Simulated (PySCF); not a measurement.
Isomers of C9H18, from PySCF, PBE0-D3(BJ)/def2-SVP geometry optimisation, gas phase. One conformer each, no zero-point energy, no frequencies.

Problem. Which isomer lies lower at this level?
A. `[CH3:1][C:2]([CH3:3])([CH3:4])[CH:5]1[CH2:6][CH2:7][CH2:8][CH2:9]1` with C2–C5–C6–C7 -169°, C5–C6–C7–C8 25°, C6–C7–C8–C9 0°, C7–C8–C9–C5 -25°: A = 2722, B = 1101, C = 980.0 MHz, dipole 0.01 D
B. `[CH2:1]=[C:2]([CH3:3])[CH2:4][C:5]([CH3:6])([CH3:7])[CH2:8][CH3:9]` with C1–C2–C4–C5 -86°, C2–C4–C5–C6 66°, C4–C5–C8–C9 -175°: A = 2213, B = 1051, C = 940.0 MHz, dipole 0.50 D

Solution. A. That is `CC(C)(C)C1CCCC1`, 19.0 kcal/mol below the other.

```json
{"SMILES": "CC(C)(C)C1CCCC1", "mapped SMILES": "[CH3:1][C:2]([CH3:3])([CH3:4])[CH:5]1[CH2:6][CH2:7][CH2:8][CH2:9]1", "E (Eh)": "-353.14774", "relative (kcal/mol)": "0.0", "relative (kJ/mol)": "0.0", "dipole (D)": "0.01"}
{"SMILES": "C=C(C)CC(C)(C)CC", "mapped SMILES": "[CH2:1]=[C:2]([CH3:3])[CH2:4][C:5]([CH3:6])([CH3:7])[CH2:8][CH3:9]", "E (Eh)": "-353.11751", "relative (kcal/mol)": "19.0", "relative (kJ/mol)": "79.4", "dipole (D)": "0.50"}
```

As drawn, the higher has a C=C bond outside aromatic rings, which the lower lacks.

Timing: of two timed runs behind this (PBE0-D3(BJ)/def2-SVP geometry optimisation; inputs of 27 atoms), the shorter took 4.4 min of wall time and the longer 8.1 min, on one thread (processor not recorded).
